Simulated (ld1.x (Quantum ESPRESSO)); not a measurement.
# Tm: PAW pseudisation with PBE, scalar-relativistic reference atom.

Input for ld1.x (Quantum ESPRESSO) 7.5:

```
&input
   title='Tm', zed=69., rel=1, dft='PBE', iswitch=3,
   config='[Xe] 4f12 5d0 6s0 6p0',
   nld=4, rlderiv=2.40, eminld=-8.0, emaxld=5.0, deld=0.04
 /
 &inputp
   pseudotype=3, lpaw=.true., tm=.true., lloc=-1, rcloc=1.05,
   nlcc=.true., new_core_ps=.true.,
   which_augfun='PSQ', rmatch_augfun_nc=.true.,
   file_pseudopw='Tm.UPF', file_wfcaegen='ae.wfc', file_wfcncgen='nc.wfc', file_beta='beta', file_chi='chi', file_wfcusgen='us.wfc'
 /
8
5S  1  0   2.00   0.00  1.75  2.15  0.0
6S  2  0   0.00   0.00  1.75  2.15  0.0
5P  2  1   6.00   0.00  2.10  2.20  0.0
6P  3  1   0.00   0.00  2.10  2.20  0.0
5D  3  2   0.00   0.00  1.50  1.95  0.0
5D  3  2   0.00  -0.80  1.50  1.95  0.0
4F  4  3  12.00   0.00  1.15  1.25  0.0
4F  4  3   0.00  -1.30  1.15  1.25  0.0
 &test
   configts(1)='4f12 5s2 5p6 5d0 6s0 6p0'
 /
```

Command:

```bash
ld1.x < Tm.in > Tm.out
```

Output (shortened: banner, matrices, multipoles, cross overlaps and the repeated all-electron block are left out):

```
[... start of the log left out ...]
     s(4D/4D) =  1.000000  <r> =   0.5701  <r2> =    0.3773  r(max) =   0.4983
     s(4F/4F) =  1.000000  <r> =   0.7488  <r2> =    0.7319  r(max) =   0.4921
     s(5D/5D) =  1.000000  <r> =   2.0661  <r2> =    4.9285  r(max) =   1.6962
     s(6S/6S) =  1.000000  <r> =   2.9207  <r2> =    9.4933  r(max) =   2.6936
     s(6P/6P) =  1.000000  <r> =   3.4830  <r2> =   13.5380  r(max) =   3.2088

     ------------------------ End of All-electron run ------------------------

     --------------------- Generating PAW atomic setup --------------------

      Generating local potential from pseudized AE potential:
      Matching radius rcloc =   1.0500

      Local pseudo, rcloc= 1.042 Estimated cut-off energy=    22.22 Ry

      Computing core charge for nlcc:

       r > 0.65 : true rho core
      Core charge pseudized with two Bessel functions
      Integrated core pseudo-charge :  27.18
      Wfc-us  5S rcutus= 2.151  Estimated cut-off energy=    12.28 Ry
      Wfc-us  6S rcutus= 2.151  Estimated cut-off energy=    25.24 Ry
      Wfc-us  5P rcutus= 2.205  Estimated cut-off energy=    17.58 Ry
      Wfc-us  6P rcutus= 2.205  Estimated cut-off energy=    32.86 Ry
      Wfc-us  5D rcutus= 1.946  Estimated cut-off energy=    29.80 Ry
      Wfc-us  5D rcutus= 1.946  Estimated cut-off energy=    32.68 Ry
      Wfc-us  4F rcutus= 1.241  Estimated cut-off energy=   103.62 Ry
      Wfc-us  4F rcutus= 1.241  Estimated cut-off energy=   145.68 Ry
           3        1270        1269   101.07810101602651

 %%%%%%%%%%%%%%%%%%%%%%%%%%%%%%%%%%%%%%%%%%%%%%%%%%%%%%%%%%%%%%%%%%%%%%%%%%%%%%
     Error in routine compute_chi (1):
     n is too large
 %%%%%%%%%%%%%%%%%%%%%%%%%%%%%%%%%%%%%%%%%%%%%%%%%%%%%%%%%%%%%%%%%%%%%%%%%%%%%%

     stopping ...
```

The run stopped because near the origin the numerical χ = (ε − T − V_loc)φ did not join its small-r series within 0.05 bohr.

The run took about 0.13 s on one core of a shared server CPU.
